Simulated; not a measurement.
Values are calculated unless marked as measured or tabulated.
Question: Ionisation ladder of nobelium, from No LXVII to No LXXXVIII. Each ion is in the ground configuration listed by NIST, and IE = E(next ion) - E(this ion). Level of theory: scalar-relativistic Kohn-Sham, LDA (Slater exchange, VWN5 correlation), spin-polarised, spherical densities, finite nucleus; open shells are filled with parallel spins first (spin-orbit coupling, left out, can overturn this in heavy ions); Fermi nuclear charge, rms radius 5.9 fm (estimated from 0.836 A^(1/3) + 0.57 fm) (a radial shooting solver on a logarithmic mesh with Libxc functionals).

species          configuration  IE, Delta-SCF (eV)  -e(HOMO) (eV)     HOMO  <r> HOMO (bohr)
No LXVII                  [Kr]              4990.8         4952.5       4p            0.264
No LXVIII    [Ar] 3d10 4s2 4p5              5075.9         5037.9  4p down            0.263
No LXIX      [Ar] 3d10 4s2 4p4              5160.0         5122.6  4p down            0.262
No LXX       [Ar] 3d10 4s2 4p3              5265.9         5226.7    4p up            0.261
No LXXI      [Ar] 3d10 4s2 4p2              5352.4         5313.4    4p up            0.260
No LXXII     [Ar] 3d10 4s2 4p1              5437.8         5399.5    4p up            0.259
No LXXIII        [Ar] 3d10 4s2              6141.1         6101.9       4s            0.244
No LXXIV         [Ar] 3d10 4s1              6240.1         6200.6    4s up            0.243
No LXXV              [Ar] 3d10              9808.7         9719.3       3d            0.117
No LXXVI              [Ar] 3d9             10002.3         9912.5  3d down            0.117
No LXXVII             [Ar] 3d8             10196.9        10106.6  3d down            0.116
No LXXVIII            [Ar] 3d7                   ?        10301.5  3d down            0.116
No LXXIX              [Ar] 3d6             10587.6        10497.0  3d down            0.115
No LXXX               [Ar] 3d5             10837.4        10743.8    3d up            0.114
No LXXXI              [Ar] 3d4                   ?        10945.2    3d up            0.114
No LXXXII             [Ar] 3d3                   ?        11147.6    3d up            0.113
No LXXXIII            [Ar] 3d2             11445.5        11350.7    3d up            0.113
No LXXXIV             [Ar] 3d1             11649.3        11554.3    3d up            0.112
No LXXXV                  [Ar]             12856.0        12775.4       3p            0.124
No LXXXVI         [Ne] 3s2 3p5                   ?        12957.6  3p down            0.124
No LXXXVII        [Ne] 3s2 3p4             13217.0        13137.9  3p down            0.123
No LXXXVIII       [Ne] 3s2 3p3             13448.4        13364.6    3p up            0.123

Estimate the withheld Delta-SCF values.

Answer: No LXXVIII: 10392.1 eV (NIST 10270); No LXXXI: 11039.4 eV (NIST 11200); No LXXXII: 11242.2 eV (NIST 11410); No LXXXVI: 13037.9 eV (NIST 12600).

Run times: 23 timed runs behind this took 0.1 to 0.16 s of wall time each (median 0.13 s), on one thread (processor not recorded).
